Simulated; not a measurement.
Values are calculated unless marked as measured or tabulated.
Species: Au+. Configuration: [Xe] 4f14 5d10.

Level of theory: scalar-relativistic Kohn-Sham, revPBE, spin-unpolarised, spherical densities, finite nucleus; Fermi nuclear charge, rms radius 5.4371 fm (a radial shooting solver on a logarithmic mesh with Libxc functionals).

Energy parts (hartree):
| part | energy |
|---|---|
| total | -19007.6662 |
| kinetic | 21255.2033 |
| electron-nucleus | -47262.2350 |
| Hartree | 7361.7957 |
| exchange-correlation | -362.4302 |

Orbitals (lengths in bohr, moments of r in powers of bohr; r(90%) holds 90 % of the orbital's charge):
orbital	occ.	eigenvalue (hartree)	r(90%)
1s	2	-2967.570	0.0308
2s	2	-523.8867	0.111
2p	6	-453.0728	0.105
3s	2	-123.8881	0.270
3p	6	-103.3368	0.277
3d	10	-81.35024	0.260
4s	2	-27.13028	0.583
4p	6	-20.38886	0.628
4d	10	-12.28409	0.684
4f	14	-3.28749	0.801
5s	2	-4.28751	1.33
5p	6	-2.50795	1.56
5d	10	-0.56010	2.46

The highest occupied level is 5d at -15.241 eV. For comparison, the ionisation energy in NIST's Atomic Spectra Database is 20.20 eV (measured). In exact Kohn-Sham theory the highest level is minus the ionisation energy, but local and semilocal functionals leave it too shallow, through self-interaction and a potential that decays too fast; potentials with the right tail come closer. The electron density at the nucleus is 2.303e+06 e/bohr^3 (large components only).

The run behind this took 0.13 s of wall time on one thread (processor not recorded).
